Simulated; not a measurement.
Results of a calculation; reference values are marked as such.
All-electron atom: Md1.5+ in [Rn] 5f13 7s(up 0.5, down 0) (fractional occupations, a model configuration). Code: a radial shooting solver on a logarithmic mesh with Libxc functionals. Model: scalar-relativistic Kohn-Sham, r2SCAN, spin-polarised, spherical densities, finite nucleus; open shells are filled with parallel spins first (spin-orbit coupling, left out, can overturn this in heavy ions); meta-GGA in the generalised Kohn-Sham scheme; Fermi nuclear charge, rms radius 5.89 fm (estimated from 0.836 A^(1/3) + 0.57 fm).

Unscreened Slater integrals over Kohn-Sham orbitals (cm^-1). They are taken over the spin-up orbitals.

F0(7s,7s): 58933
F0(7s,5f): 74665
G3(7s,5f): 3983.0
F0(7s,6p): 72060
G1(7s,6p): 7711.7
F0(7s,6s): 73862
G0(7s,6s): 2788.0
F0(5f,5f): 187390
F2(5f,5f): 91755
F4(5f,5f): 59635
F6(5f,5f): 43710
F0(5f,6p): 143660
F2(5f,6p): 61170
G2(5f,6p): 38925
G4(5f,6p): 28658
F0(5f,6s): 169620
G3(5f,6s): 51160
F0(6p,6p): 125710
F2(6p,6p): 68402
F0(6p,6s): 139080
G1(6p,6s): 83873
F0(6s,6s): 160060

Derived for the open shells (J is the average intra-shell exchange parameter used in DFT+U). 5f: F4/F2 = 0.650, F6/F2 = 0.476, J = (286 F2 + 195 F4 + 250 F6)/6435 = 7583 cm^-1.

The run behind this needed 0.34 s on one thread of Intel Xeon Platinum 8375C. The host was shared with other jobs, which can slow a run.
